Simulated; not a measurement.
The numbers below are computed, except where a source is named.
Valence configurations of Hs (all share [Rn]). Code: a radial shooting solver on a logarithmic mesh with Libxc functionals. Model: scalar-relativistic Kohn-Sham, PBE, spin-polarised, spherical densities, point nucleus; open shells are filled with parallel spins first (spin-orbit coupling, left out, can overturn this in heavy ions). Energies are relative to 5f14 6d6 7s2; eigenvalues in eV for spin up.

valence               E (eV)  moment (Bohr magnetons)    e(5f)    e(6d)   e(7p)    e(7s)
5f14 6d6 7s2           0.000                        4  -42.840   -5.943       -   -8.431
5f14 6d6 7s1.5 7p0.5   2.645                        5  -43.892   -6.985  -1.945   -9.380
5f14 6d5 7s2 7p1       2.915                        6  -46.433   -8.894  -2.547  -10.658
5f14 6d7 7s1           2.951                        4  -41.502   -5.141       -   -8.081
5f14 6d4 7s2 7p2      10.025                        6  -50.192  -11.427  -3.569  -12.464
5f13.5 6d7 7s1.5      21.202                        4  -45.201   -5.868       -   -8.273
5f13.5 6d7 7s1 7p0.5  23.865                        5  -46.237   -6.915  -1.885   -9.237
5f13 6d7 7s2          40.864                        4  -49.021   -6.676       -   -8.490
5f12 6d8 7s2          86.077                        4  -55.214   -7.371       -   -8.504
5f12 6d6 7s2 7p2      98.434                        8  -63.115  -13.846  -3.628  -13.174

NIST lists [Rn] 5f14 6d6 7s2 as the ground configuration; this level of theory agrees among the configurations tried. The energies are those of spherical high-spin densities, not of single terms.

Run times: 10 timed runs behind this took 0.4 to 0.42 s of wall time each (median 0.41 s), on one thread of Arm Neoverse V2. The hosts were shared with other jobs, which can slow a run.
